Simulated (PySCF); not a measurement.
Compound: C7H11OP.
Structure used (PBE0-D3(BJ)/def2-SVP), in Å, numbered top down from 1:
```
atom  x, y, z in Å
C1    -2.0318   -2.5304   -0.8822
O2    -2.0763   -1.1401   -1.0348
C3    -0.9657   -0.4141   -0.7818
C4     0.3204   -0.9945   -0.4051
C5     1.3098   -0.0890   -0.2036
C6     2.7128   -0.3832    0.2053
P7     0.7037    1.5641   -0.6732
C8    -0.9843    0.9476   -0.8730
C9    -2.1666    1.7719   -1.2551
H10   -1.3090   -3.0012   -1.5721
H11   -3.0355   -2.9067   -1.1197
H12   -1.7816   -2.8280    0.1515
H13    0.4765   -2.0704   -0.2926
H14    2.9890    0.1590    1.1251
H15    3.4336   -0.0771   -0.5705
H16    2.8522   -1.4581    0.3942
H17    0.6393    2.1457    0.6323
H18   -2.3390    2.6003   -0.5482
H19   -3.0702    1.1464   -1.2735
H20   -2.0493    2.2237   -2.2549
```

Computed with PySCF at PBE0/pcSseg-1, non-relativistic, on one gas-phase PBE0-D3(BJ)/def2-SVP geometry that isn't relaxed in the solvent. The solvent is an IEF-PCM continuum (Bondi radii, 1.10 Å for H, scaled by 1.2). The model holds no explicit solvent molecules, cavitation or dispersion.

| run | E − E(gas) (kcal/mol) | HOMO (eV) | HOMO–LUMO gap (eV) | dipole (D) |
| --- | --- | --- | --- | --- |
| gas | 0.00 | -5.68 | 4.83 | 2.15 |
| P | -3.95 | -5.76 | 4.88 | 2.74 |
| Q | -1.99 | -5.70 | 4.85 | 2.44 |

Task: The runs were made in benzene and dichloromethane. Which run belongs to which solvent?

Result: P = dichloromethane, Q = benzene. The dielectric constants are 2.271 (benzene), 8.93 (dichloromethane), and the energy falls further as ε rises. In this model the ground state sees the solvent through ε alone.

Task: How constant is the ratio of the lowering to (ε − 1)/(2ε + 1)?

Result: 
| solvent | (ε − 1)/(2ε + 1) | E − E(gas) (kcal/mol) | ratio (kcal/mol) | polarisation term (kcal/mol) |
| --- | --- | --- | --- | --- |
| benzene | 0.229 | -1.99 | -8.7 | -2.12 |
| dichloromethane | 0.420 | -3.95 | -9.4 | -4.48 |

The ratio changes by +8.1 % in size from benzene to dichloromethane. The polarisation term is half the interaction of the solute with the induced surface charges.

Timing: 3 timed runs behind this (PBE0/pcSseg-1 NMR shielding; inputs of 20 atoms) took 45 to 53 s of wall time each, on one thread of Arm Neoverse V1. The hosts were shared with other jobs, which can slow a run.
